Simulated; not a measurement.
Values are calculated unless marked as measured or tabulated.
All-electron atom: Rg34+ in [Kr] 4d10 4f14 5s2 5p(1/2: 2, 3/2: 3) 5d10 (not the ground configuration).

Code: a radial shooting solver on a logarithmic mesh with Libxc functionals. Model: Dirac Kohn-Sham, BLYP, spin-unpolarised, spherical densities, finite nucleus; Fermi nuclear charge, rms radius 6.05 fm (estimated from 0.836 A^(1/3) + 0.57 fm).

Energy parts (eV):
| part | energy |
|---|---|
| total | -1243117.62 |
| kinetic | 1761458.62 |
| electron-nucleus | -3347045.72 |
| Hartree | 360081.06 |
| exchange-correlation | -17611.58 |

Orbitals (lengths in bohr, moments of r in powers of bohr):
| orbital | occ. | eigenvalue (eV) | <r^4> | <r^2> |
|---|---|---|---|---|
| 1s1/2 | 2 | -187780.0 | 6.626e-08 | 0.0001456 |
| 2s1/2 | 2 | -38810.51 | 7.992e-06 | 0.002070 |
| 2p1/2 | 2 | -37851.66 | 4.172e-06 | 0.001336 |
| 2p3/2 | 4 | -27550.28 | 0.00001222 | 0.002484 |
| 3s1/2 | 2 | -11129.58 | 0.0002870 | 0.01365 |
| 3p1/2 | 2 | -10655.34 | 0.0002313 | 0.01192 |
| 3p3/2 | 4 | -8167.336 | 0.0005000 | 0.01786 |
| 3d3/2 | 4 | -7417.331 | 0.0003011 | 0.01308 |
| 3d5/2 | 6 | -6986.978 | 0.0003662 | 0.01459 |
| 4s1/2 | 2 | -3876.075 | 0.005317 | 0.06100 |
| 4p1/2 | 2 | -3643.996 | 0.005106 | 0.05909 |
| 4p3/2 | 4 | -2929.429 | 0.009820 | 0.08259 |
| 4d3/2 | 4 | -2566.509 | 0.009228 | 0.07815 |
| 4d5/2 | 6 | -2448.961 | 0.01078 | 0.08474 |
| 4f5/2 | 6 | -1975.901 | 0.008583 | 0.07184 |
| 4f7/2 | 8 | -1940.947 | 0.009215 | 0.07467 |
| 5s1/2 | 2 | -1691.179 | 0.06820 | 0.2235 |
| 5p1/2 | 2 | -1585.186 | 0.07244 | 0.2291 |
| 5p3/2 | 3 | -1358.911 | 0.1251 | 0.3027 |
| 5d3/2 | 4 | -1198.355 | 0.1445 | 0.3220 |
| 5d5/2 | 6 | -1161.967 | 0.1632 | 0.3427 |

The highest occupied level is 5d5/2 at -1162.0 eV. Summed over all electrons, <r^2> = 7.857 bohr^2, which gives a Langevin (diamagnetic) susceptibility term of -6.22 x 10^-6 cm^3/mol.

The run behind this took 0.19 s of wall time on one thread (processor not recorded).
